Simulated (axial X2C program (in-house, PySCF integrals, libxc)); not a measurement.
# Ionising RaSi

All values come from calculations with an in-house relativistic program for diatomic molecules, spin-free (one-electron X2C) or two-component (2c: spin–orbit coupling with atomic mean-field Coulomb and Gaunt terms, which also bring small scalar terms), in Dyall basis sets with cores contracted in-house; open shells are unrestricted.

Basis sets: Ra dyall-cv3z, Si dyall-v3z. Frozen shells (counts by l): RaSi Ra 5s4p3d1f, Si 2s1p, 14 electrons correlated; RaSi⁺ Ra 5s4p3d1f, Si 2s1p, 13 electrons correlated. Coupled cluster in natural virtuals with an MP2 remainder. Where the outer core of a metal is frozen, bonds come out longer and ionisation energies lower.

| Hamiltonian | level | RaSi state | Re (Å) | ωe (cm⁻¹) | De (eV) |
| --- | --- | --- | --- | --- | --- |
| spin-free | HF | M_S = 1, Λ = 0 | 3.286 | 184.9 | 1.32 |
| spin-free | LDA | M_S = 1, Λ = 0 | 3.088 | 211.3 | 1.91 |
| spin-free | PBE0 | M_S = 1, Λ = 0 | 3.142 | 200.5 | 1.65 |
| 2c | HF | Ω = 1 | 3.280 | 185.4 | 1.32 |
| 2c | LDA | Ω = 1 | 3.082 | 212.6 | 1.94 |
| 2c | PBE0 | Ω = 1 | 3.135 | 201.7 | 1.66 |
| 2c | CCSD | Ω = 1 | 3.191 | 197.2 | 1.29 |
| 2c | CCSD(T) | Ω = 1 | 3.182 | 198.9 | 1.28 |

Adiabatic ionisation energy (minimum to minimum, no zero-point term) and constants of RaSi⁺:

```
Hamiltonian    level       RaSi⁺ state  IE (eV)  Re (Å)  ωe (cm⁻¹)  De (eV)  fragments
  spin-free       HF  M_S = 3/2, Λ = 0     4.74   3.095      235.0     0.91   Ra+ + Si
  spin-free      LDA  M_S = 3/2, Λ = 0     5.51   2.988      237.0     1.87   Ra+ + Si
  spin-free     PBE0  M_S = 3/2, Λ = 0     5.19   3.007      240.9     1.65   Ra+ + Si
         2c       HF           Ω = 3/2     4.75   3.090      235.7     0.91   Ra+ + Si
         2c      LDA           Ω = 3/2     5.52   2.982      237.9     1.90   Ra+ + Si
         2c     PBE0           Ω = 3/2     5.20   3.002      241.9     1.66   Ra+ + Si
         2c     CCSD           Ω = 3/2     5.15   3.037      241.3     1.28   Ra+ + Si
         2c  CCSD(T)           Ω = 3/2     5.17   3.035      240.9     1.33   Ra+ + Si
```

(1) Add the zero-point terms to the ionisation energy at CCSD(T), 2c, and say whether the electron removed was bonding.

(2) Close the cycle De(RaSi⁺) + IE(RaSi) = De(RaSi) + IE(Ra) to find the atomic ionisation energy at CCSD(T), 2c.

Each entry is the lowest single determinant of a limited PBE0 search at one distance. De goes to single-determinant-based atoms at the same level (for ions the charge split of lowest energy) and is withheld (n/a) where an atom does not fit its ground term or J level. Main or longest-lived isotopes. One determinant is a doubtful description, or other states lie close, for RaSi, RaSi⁺; these need not be ground states, and all values refer to the states named. Some open-shell Ω = 0 determinants are out of reach, so the Ω given for RaSi need not be the lowest component. With several unpaired electrons the Ω given is that of one determinant, not necessarily of the lowest component. Some light 2c atoms are not at their ground J level, so De misses part of their lowering (0.04 eV or less). The functionals have no current term, which raises determinants with orbital currents.

Results:

(1) IE0 = IE + (ωe⁺ − ωe)/2 = 5.17 + (0.003) = 5.17 eV. Re changes by -0.147 Å, so the bond shortens, as on loss of an antibonding or a polarising non-bonding electron.

(2) IE(Ra) = 1.33 + 5.17 − 1.28 = 5.22 eV, for the determinants used.

Cost: 14 timed runs behind this (inputs of 2 atoms) needed 3.2 to 72 s of wall time each (median 10 s), on one thread of Arm Neoverse V1. The hosts were shared with other jobs.
